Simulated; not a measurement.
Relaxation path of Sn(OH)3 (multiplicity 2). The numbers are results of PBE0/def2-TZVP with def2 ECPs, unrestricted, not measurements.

```xyz
7

Sn     0.2997     0.6266     0.4254
O      1.6162    -0.0947    -1.0969
H      2.2147    -0.8264    -0.8794
O     -0.1336    -1.0467     1.6377
H     -1.0793    -1.1362     1.8749
O     -1.5043     1.0797    -0.5311
H     -1.4134     1.3978    -1.4306
```
Charge 0, spin multiplicity 2.

Energy above the end point at the optimiser's evaluations (trial steps that it rejected included):

```csv
evaluation,kcal/mol
1,12.16
2,0.53
3,0.08
4,0.04
5,0.04
6,0.00
7,0.00
8,0.00
9,0.00
```

Distances along the way (Å):

| evaluation | Sn1–O2 | Sn1–O4 | Sn1–O6 |
|---|---|---|---|
| 1 | 2.14 | 2.11 | 2.09 |
| 2 | 1.97 | 1.97 | 1.98 |
| 4 | 1.97 | 1.97 | 1.97 |
| 5 | 1.97 | 1.97 | 1.97 |
| 7 | 1.97 | 1.97 | 1.97 |
| 9 | 1.97 | 1.97 | 1.97 |

Outcome: the intended bonds are there, in a shape that is pyramidal, angles summing to 318°; minimum (C3). Spin–orbit coupling is left out, which matters for heavy atoms. No other multiplicity that converged ends lower. <S²> = 0.76.
